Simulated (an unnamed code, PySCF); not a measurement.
This unnamed-code input computes a CAM-B3LYP/def2-TZVPD energy:

Unnamed-code input:
```yaml
crystal:
  periodic: [false, false, false]
  atoms:
    - {symbol: C, position_ang: [1.56741911, 0.19226190, -0.24238186]}
    - {symbol: C, position_ang: [0.25541148, 0.08046390, 0.08999925]}
    - {symbol: C, position_ang: [-0.91196046, 0.43794183, 0.72246319]}
    - {symbol: C, position_ang: [-0.97167878, -0.65593163, -0.33290280]}
    - {symbol: H, position_ang: [2.04624097, -0.53299267, -0.89217095]}
    - {symbol: H, position_ang: [2.19702805, 0.97552997, 0.17314871]}
    - {symbol: H, position_ang: [-1.42213992, 1.39605464, 0.69285021]}
    - {symbol: H, position_ang: [-1.16542224, -1.69042698, -0.02450359]}
    - {symbol: H, position_ang: [-1.29085491, -0.47658087, -1.37239106]}
basis:
  gaussian:
    orbitals: def2-TZVPD
hamiltonian:
  xc: {name: CAM-B3LYP}
total_charge: -1
output: {forces: true}
```

### Question
Write an input for the same energy in PySCF and say what it gives.

### Answer

```python
from pyscf import gto, scf, dft

mol = gto.M(
    atom='''
    C     1.56741911    0.19226190   -0.24238186
    C     0.25541148    0.08046390    0.08999925
    C    -0.91196046    0.43794183    0.72246319
    C    -0.97167878   -0.65593163   -0.33290280
    H     2.04624097   -0.53299267   -0.89217095
    H     2.19702805    0.97552997    0.17314871
    H    -1.42213992    1.39605464    0.69285021
    H    -1.16542224   -1.69042698   -0.02450359
    H    -1.29085491   -0.47658087   -1.37239106
    ''',
    basis='def2-tzvpd',
    charge=-1,
    spin=0,
    verbose=4,
)

mf = dft.RKS(mol, xc='camb3lyp').density_fit(auxbasis='def2-universal-jkfit')
mf.grids.level = 3
mf.conv_tol = 1e-9
mf.max_cycle = 100
mf.max_memory = 1500
mf.kernel()
if not mf.converged:
    mf = mf.newton()
    mf.kernel(mf.make_rdm1())
mf.analyze()
```
It gives -155.28835 Eh, and the unnamed code -155.28829 Eh, a difference of 0.06 mEh, from the treatment of integrals and grids.

It need not be the lowest isomer of its formula. Whether it binds its extra electron was not tested at this geometry.
